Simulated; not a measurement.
The numbers below are computed, except where a source is named.
Question: No83+, configuration [Ar] 3d1. Code: a radial shooting solver on a logarithmic mesh with Libxc functionals. Model: scalar-relativistic Kohn-Sham, exchange-only LDA, spin-polarised, spherical densities, point nucleus; open shells are filled with parallel spins first (spin-orbit coupling, left out, can overturn this in heavy ions). Some entries of the table are withheld. Estimate them.

orbital,occ.,eigenvalue (hartree),r(max) (bohr)
1s up,1,-5806.883,0.006601
1s down,1,-5806.874,0.006601
2s up,1,-1351.022,0.04063
2s down,1,-1350.730,0.04063
2p up,3,-1129.074,0.03598
2p down,3,-1128.804,0.03597
3s up,1,-524.9801,0.1130
3s down,1,-524.5704,0.1130
3p up,3,(1),0.1172
3p down,3,(2),0.1172
3d up,1,-424.4588,0.09466
3d down,0,-423.9831,0.09469
4s up,0,-272.7137,(3)
4s down,0,-272.5540,(4)
4p up,0,(5),0.2426
4p down,0,(6),0.2427

Answer: 
(1) 3p up eigenvalue (hartree): -462.2727
(2) 3p down eigenvalue (hartree): -461.8863
(3) 4s up r(max) (bohr): 0.2300
(4) 4s down r(max) (bohr): 0.2300
(5) 4p up eigenvalue (hartree): -247.9386
(6) 4p down eigenvalue (hartree): -247.7912

Time and hardware: the run behind this needed 0.16 s on one thread (processor not recorded).
